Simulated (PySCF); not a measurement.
Can point charges reproduce the dipole moment of Ta(NH)(OSiH3)3 (`[NH]=[Ta]([O][SiH3])([O][SiH3])[O][SiH3]`)?

Coordinates (PBE0-D3(BJ)/def2-SVP, Å) and charges (e) from the PBE0/pcSseg-1 (def2-TZVP on Ta) density (PySCF):

| atom | x | y | z | Mulliken | ESP-fitted |
| --- | --- | --- | --- | --- | --- |
| Ta1 | -0.016 | -0.023 | 0.089 | +1.3856 | +1.5824 |
| N2 | 0.330 | -0.234 | 1.812 | -0.4857 | -1.0003 |
| H3 | 0.533 | -0.349 | 2.796 | +0.1595 | +0.4248 |
| O4 | 1.386 | -0.848 | -0.919 | -0.7349 | -0.5757 |
| Si5 | 2.852 | -1.627 | -1.074 | +0.7105 | +0.5725 |
| H6 | 2.945 | -2.742 | -0.086 | -0.1080 | -0.1151 |
| H7 | 3.962 | -0.658 | -0.833 | -0.1097 | -0.1130 |
| H8 | 2.962 | -2.174 | -2.457 | -0.1125 | -0.1055 |
| O9 | -0.091 | 1.851 | -0.286 | -0.7321 | -0.5782 |
| Si10 | 0.024 | 3.482 | 0.036 | +0.7125 | +0.5859 |
| H11 | 0.219 | 3.702 | 1.500 | -0.1087 | -0.1202 |
| H12 | -1.229 | 4.157 | -0.409 | -0.1123 | -0.1107 |
| H13 | 1.185 | 4.048 | -0.712 | -0.1120 | -0.1122 |
| O14 | -1.697 | -0.857 | -0.286 | -0.7334 | -0.5762 |
| Si15 | -3.052 | -1.732 | 0.136 | +0.7130 | +0.5794 |
| H16 | -3.108 | -1.905 | 1.618 | -0.1081 | -0.1184 |
| H17 | -2.994 | -3.071 | -0.521 | -0.1115 | -0.1101 |
| H18 | -4.267 | -1.002 | -0.328 | -0.1123 | -0.1095 |

Compute μ = Σ q r for each scheme (1 e·Å = 4.803 D) and compare with the dipole of the full density.

The full density gives (0.11, 0.00, 0.33) D, 0.34 D in size; dipole vectors point from the negative to the positive end.

| scheme | μx | μy | μz | size (D) | share of the full size (%) | angle to the full dipole (°) |
| --- | --- | --- | --- | --- | --- | --- |
| Mulliken | 0.51 | -0.17 | 1.94 | 2.01 | 584 | 7 |
| ESP-fitted | 0.12 | 0.00 | 0.34 | 0.36 | 104 | 1 |

Which set comes closest?

Length of the difference vector: ESP-fitted 0.01 D, Mulliken 1.67 D. Closest: ESP-fitted. ESP charges are fitted to the potential around the molecule, whose slowest-falling term is the dipole's. 

With the origin at the mean of the coordinates, (-0.003, 0.001, 0.004) Å, which are the largest single terms, by size, of the Mulliken dipole along the direction of the full one?

N2 -4.24, Si15 -3.00, O14 +2.92, H3 +2.15, O4 +1.51 D; all 18 atoms together +2.00 D. The single terms depend on the origin, their sum doesn't.

Give the size of the full dipole in other units.

0.34 D = 0.136 au = 0.072 e·Å = 1.15 × 10⁻³⁰ C·m.

Isolated species at its PBE0-D3(BJ)/def2-SVP geometry, gas phase. Atoms past krypton carry effective core potentials; spin–orbit coupling is left out.

Time and hardware: the PBE0/pcSseg-1 Ta:def2-TZVP NMR shielding run behind this (18 atoms in its input) took 3.3 min (wall time) on one thread of AMD EPYC, with a peak memory of 1.2 GiB. The host was shared, so the time is rough.
